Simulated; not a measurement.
C₂H₅BN (`B[N]C=C`) radical. The species carries charge 0 and has multiplicity 2.

Cartesian coordinates in Å:
```
B -0.8444 1.6976 0.0605
N -0.4002 0.4591 -0.2012
C 0.0234 -0.7262 -0.4527
C 0.9787 -1.3834 0.3174
H -1.7977 1.8423 0.7777
H -0.2804 2.6410 -0.4252
H -0.3885 -1.2495 -1.3197
H 1.3001 -2.3839 0.0599
H 1.4091 -0.8970 1.1834
```

(1) What are the harmonic wavenumbers in cm⁻¹ at PBE0-D4/def2-TZVP (finite differences of forces, unscaled)? (An estimate is asked.)

(2) Is this a minimum?

(3) Give the ideal-gas thermochemistry at 298.15 K and 1 bar (rigid rotor, harmonic oscillator; point group Cs, symmetry number 1).

Results:

(1) The program gave: 137, 218, 427, 513, 544, 805, 854, 905, 932, 977, 1082, 1195, 1207, 1421, 1485, 1716, 2533, 2601, 3090, 3174, 3285.

(2) Yes, all 21 modes are real.

(3) Zero-point energy 174.1 kJ/mol; H(298) − E = 189.9 kJ/mol; entropy 295.3 J/(mol·K), of which translation 158.6, rotation 98.4, vibration 32.6, electronic 5.8; G(298) − E = 101.8 kJ/mol.

Wall times of runs on this molecule (9 atoms): PBE0-D4/def2-TZVP relaxation, 23 s; PBE0-D4/def2-TZVP vibrational analysis, 1.8 min. They ran on 2 threads (processor not recorded). The program was a development build.
